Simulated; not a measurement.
Reactions of `C=C(O)OCF`.

Computed with an electronic-structure code on PBE0-D4/def2-TZVP structures; ΔE is electronic, products minus reactants. CBS: MP2 limit from def2 TZ/QZ plus the TZ coupled-cluster correction, frozen cores. This one scheme is used for every species, atoms too. DFT in def2-TZVPP. No spin–orbit coupling; open shells (•) take unrestricted orbitals. Spin–orbit coupling would lower the free atoms: a little for C, F, O. Each species was taken in one conformer, which may not be the lowest.

```tsv
reaction	PBE0-D4 (kJ/mol)	ωB97M-V (kJ/mol)	ωB97X-V (kJ/mol)	CCSD(T)/CBS(def2) (kJ/mol)
`C=C(O)OCF` + CH₃SH → `C=C(O)SC` + `OCF`	-19	-15	-13	-23
`C=C(O)OCF` + `BO` → `BOCF` + `C=C(O)O`	-3	-2	-3	-2
`C=C(O)OCF` → `COC1(F)CO1`	47	50	39	55
`C=C(O)OCF` + `SS` → `C=C(O)SS` + `OCF`	-30	-22	-20	-30
`C=C(O)OCF` → 3 C• + F• + 5 H• + 2 O•	4511	4500	4489	4480
`C=C(O)OCF` → `CC1(F)OCO1`	-25	-24	-34	-20
`C=C(O)OCF` + H₂ → `C=C(O)OC` + H–F	-86	-82	-80	-93
`C=C(O)OCF` + `CN[SiH3]` → `CN([SiH3])CF` + `C=C(O)O`	-35	-34	-33	-35
`C=C(O)OCF` → `OC1(O)CC1F`	23	28	22	32
`C=C(O)OCF` → `[CH]F` + `C=C(O)O`	368	343	353	344
```

Largest T1 diagnostic: 0.018, for `[CH]F`.

Wall-clock times of runs on species here (2 to 13 atoms): PBE0-D4/def2-TZVPP single point (18 runs), 0.05 to 5.5 s each; CCSD(T)/def2-TZVPP single point (18 runs), 0.1 s to 5.2 min each. They ran on 2 to 4 threads of various Arm Neoverse and Intel Xeon processors (where recorded). Some hosts were shared, so the times are rough. The program was a development build.
